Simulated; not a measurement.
The thallium ion Tl2+, 79 electrons, occupied as [Xe] 4f14 5d9 6s1 6p1 (not the ground configuration). Calculated with a radial shooting solver on a logarithmic mesh with Libxc functionals: Dirac Kohn-Sham, LDA (Slater exchange, Perdew-Wang correlation), spin-unpolarised, spherical densities, point nucleus; open shells fill j = l - 1/2 first.

Unscreened Slater integrals over Kohn-Sham orbitals (hartree). Large and small components are both included. Empty in this configuration: 6p3/2.

integral,value
"F0(6p1/2,6p1/2)",0.34715
"F0(6p1/2,6s1/2)",0.37308
"G1(6p1/2,6s1/2)",0.24951
"F0(6p1/2,5d5/2)",0.41961
"G3(6p1/2,5d5/2)",0.060329
"F0(6p1/2,5d3/2)",0.42175
"G1(6p1/2,5d3/2)",0.068373
"F0(6p1/2,6p3/2)",0.33026
"G2(6p1/2,6p3/2)",0.17597
"F0(6s1/2,6s1/2)",0.40819
"F0(6s1/2,5d5/2)",0.47856
"G2(6s1/2,5d5/2)",0.11070
"F0(6s1/2,5d3/2)",0.48184
"G2(6s1/2,5d3/2)",0.10150
"F0(6s1/2,6p3/2)",0.35110
"G1(6s1/2,6p3/2)",0.20963
"F0(5d5/2,5d5/2)",0.66846
"F2(5d5/2,5d5/2)",0.34834
"F4(5d5/2,5d5/2)",0.23190
"F0(5d5/2,5d3/2)",0.67968
"F2(5d5/2,5d3/2)",0.35399
"G2(5d5/2,5d3/2)",0.35343
"G4(5d5/2,5d3/2)",0.23545
"F0(5d5/2,6p3/2)",0.38692
"F2(5d5/2,6p3/2)",0.12476
"G1(5d5/2,6p3/2)",0.050218
"G3(5d5/2,6p3/2)",0.042616
"F0(5d3/2,5d3/2)",0.69158
"F2(5d3/2,5d3/2)",0.36065
"F0(5d3/2,6p3/2)",0.38862
"F2(5d3/2,6p3/2)",0.12073
"G1(5d3/2,6p3/2)",0.044462
"G3(5d3/2,6p3/2)",0.038848
"F0(6p3/2,6p3/2)",0.31632
"F2(6p3/2,6p3/2)",0.17339

Cost: the run behind this took 0.21 s on one thread (processor not recorded).
